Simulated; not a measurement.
Consider the atomization: `C[O][Ga][OH]`• → C• + Ga• + 4 H• + 2 O•.

Program: an electronic-structure code. Geometries: PBE0-D4/def2-TZVP. ΔE: electronic, gas phase. CCSD(T)/CBS adds triple-zeta CCSD(T) − MP2 to the extrapolated MP2 energy (def2 sets, frozen cores). This one scheme is used for every species, atoms too. Functionals use def2-TZVPP. B3LYP here is the variant with VWN-RPA as its local correlation; programs differ in this. No spin–orbit coupling; open shells (•) take unrestricted orbitals. Spin–orbit coupling would lower the free atoms: a little for C, O; clearly for Ga. For Ga outer-core shells are correlated without core-valence functions, so the limit isn't a true one: a few kJ/mol of doubt a bond, and 10 to 20 or more in all where bonds break to atoms. Scalar relativity is left out up to krypton. Each species was taken in one conformer, which may not be the lowest.

```
             level  ΔE (kcal/mol)
         r2SCAN-D4          667.0
            r2SCAN          666.3
             B3LYP          653.4
     HF/def2-TZVPP          457.1
SCS-MP2/def2-TZVPP          657.8
   CCSD/def2-TZVPP          635.4
CCSD(T)/def2-TZVPP          647.4
    MP2/def2-QZVPP          675.6
```

(1) What does CCSD(T)/CBS give? (Best estimate.)

Largest T1 diagnostic among the species: 0.017.

Answers

(1) The program gave: +662.9 kcal/mol. The listed levels differ from it by 4.1, 3.4, -9.5, -205.8, -5.1, -27.5, -15.5, 12.7 kcal/mol.

From PBE to PBE0 (25 % exact exchange), in def2-TZVPP and without D4, ΔE moves by −19.5 kcal/mol: exact exchange takes away binding that semilocal exchange gives to molecules. In def2-TZVPP, CCSD(T) changes the Hartree–Fock value by +190.3 kcal/mol (the triples alone add +12.0 kcal/mol) and MP2 changes it by +209.1 kcal/mol; breaking electron pairs costs correlation energy, which Hartree–Fock lacks. The D4 term adds +4.7 kcal/mol with B3LYP and +2.4 kcal/mol with PBE0; it sums over pairs of atoms, weighted by their polarisabilities, and B3LYP, whose exchange is more repulsive, gets the larger term.

For atomizations the MP2-based limit and the directly extrapolated one differ by several kJ/mol either way, and by 10 to 25 for some Ge, Se and Sn compounds, so smaller differences from it don't rank the levels.

Wall-clock times of runs on species here (8 atoms): PBE0-D4/def2-TZVPP single point, 4.5 s on 2 threads; MP2/def2-QZVPP single point, 5.5 s on one NVIDIA H100 GPU, with 2 threads; CCSD(T)/def2-TZVPP single point, 7.5 s on one NVIDIA H100 GPU, with 2 threads; r2SCAN-D4/def2-TZVPP single point, 7.5 s on 2 threads; PBE0-D4/def2-TZVP relaxation, 32 s on 2 threads. The processor was AMD EPYC 7R13. The hosts and some GPUs were shared, and the program was a development build.
